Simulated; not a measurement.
CH2AlBF2. Total charge 0; spin multiplicity 1. The bonds changed during the relaxation, so this is another structure than the one it started from.

```xyz
7

F     1.012    1.383    1.722
C     0.644   -0.093   -0.874
F     1.830    0.363   -1.215
B    -0.474   -0.804   -1.128
Al   -0.063    0.423    0.926
H    -1.527   -1.316   -1.044
H    -1.423    0.044    1.613
```

Q: What are the harmonic wavenumbers in cm⁻¹ at PBE0-D4/def2-TZVP (finite differences of forces, unscaled)? (An estimate is asked.)

A: The calculation gave: 77, 89, 173, 309, 339, 454, 518, 611, 671, 724, 850, 982, 1770, 1985, 2846.

Q: Is this a minimum?

A: Yes, all 15 modes are real.

Q: Give the ideal-gas thermochemistry at 298.15 K and 1 bar (rigid rotor, harmonic oscillator; point group Cs, symmetry number 1).

A: Zero-point energy 74.2 kJ/mol; H(298) − E = 94.3 kJ/mol; entropy 339.7 J/(mol·K), of which translation 165.0, rotation 110.5, vibration 64.3; G(298) − E = -7.0 kJ/mol. Modes under 100 cm⁻¹ are hindered rotations or soft bends, so the harmonic entropy is rough.

Q: Rotational constants (cm⁻¹)?

A: 0.2141, 0.1063, 0.07101.

Wall-clock times of runs on this molecule (7 atoms): PBE0-D4/def2-TZVP relaxation, 48 s; PBE0-D4/def2-TZVP vibrational analysis, 1.8 min. They ran on 2 threads of Arm Neoverse V1. The hosts were shared, and the program was a development build.
